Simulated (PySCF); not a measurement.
The PySCF input:
```python
from pyscf import gto, scf, dft

mol = gto.M(
    atom='''
Si    1.585546   -0.294653    0.093054
O    -0.003746   -0.028984   -0.031880
Si   -1.584141    0.305515   -0.081085
H     1.996361   -0.923911   -1.160282
H     2.222422    1.006205    0.290415
H     1.777237   -1.176698    1.242699
H    -2.213758   -0.474707    0.982498
H    -2.047572   -0.094735   -1.407977
H    -1.724385    1.743647    0.140125
''',
    basis='cc-pvdz',
    charge=0,
    spin=0,
    verbose=4,
)

mf = dft.RKS(mol)
mf.xc = 'b3lyp'
mf.kernel()
```

### Question
Predict the total energy from B3LYP/cc-pVDZ (PySCF).

### Answer
-657.8973 Eh

### Question
Estimate the number of basis functions that B3LYP/cc-pVDZ returns for this input.

### Answer
80

### Question
Estimate the HOMO energy that B3LYP/cc-pVDZ returns for this input.

### Answer
-8.13 eV

### Question
What is the computed dipole moment (B3LYP/cc-pVDZ)?

### Answer
0.06 D
